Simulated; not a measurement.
Consider the redistribution: `[NH2][W]([NH2])(=[O])=[O]` + `C[SiH](N)Cl` → `[CH3][W]([NH2])(=[O])=[O]` + `N[SiH](N)Cl`.

Isolated molecules relaxed with PBE0-D4/def2-TZVP; ΔE leaves out vibrations. CCSD(T)/CBS adds triple-zeta CCSD(T) − MP2 to the extrapolated MP2 energy (def2 sets, frozen cores). DFT in def2-TZVPP. def2 core potentials past Kr. For W outer-core shells are correlated without core-valence functions, which leaves a few kJ/mol of doubt a bond. Each species was taken in one conformer, which may not be the lowest.

```json
{"species": "`[NH2][W]([NH2])(=[O])=[O]`", "B97M-V energy (Eh)": "-329.70196"}
{"species": "`C[SiH](N)Cl`", "B97M-V energy (Eh)": "-846.12822"}
{"species": "`[CH3][W]([NH2])(=[O])=[O]`", "B97M-V energy (Eh)": "-313.63058"}
{"species": "`N[SiH](N)Cl`", "B97M-V energy (Eh)": "-862.19500"}
```

Question: Work out ΔE.

Answer: ΔE = (-313.63058) + (-862.19500) − (-329.70196) − (-846.12822) = 0.00460 Eh = +2.9 kcal/mol. CCSD(T)/CBS gives +1.7 kcal/mol.

Question: What do rigid-rotor, harmonic-oscillator terms from PBE0-D4/def2-TZVP frequencies (298.15 K, 1 bar) make of the CCSD(T)/CBS value? (Estimate.)

Answer: The calculation gave: ΔZPE = +0.3 kcal/mol, ΔH = +1.9 kcal/mol, ΔS = 1 J/(mol·K), ΔG = +1.8 kcal/mol.

Largest T1 diagnostic among the species: 0.022, so the coupled-cluster value is less sure than usual.

At CCSD(T), def2-SVP lies +2.4 kcal/mol from the extrapolated value and def2-TZVPP +0.1 kcal/mol. Leaving LDA and LC-ωPBE aside and taking each functional with its dispersion term where it has one, the values, not all of them listed here, spread over 1.9 kcal/mol, from BHLYP-D4 to revPBE-D4.

Wall-clock times of runs on species here (9 to 10 atoms): LC-wPBE/def2-TZVPP single point (2 runs), 1.3 to 2.4 s each on 4 threads; PBE0-D4/def2-TZVP vibrational analysis (4 runs), 59 s to 2.4 min each on 2 to 4 threads, plus one NVIDIA H100 GPU for one of the runs. They ran on various AMD EPYC, Arm Neoverse and Intel Xeon processors (where recorded). Some hosts and some GPUs were shared with other jobs. The program was a development build.
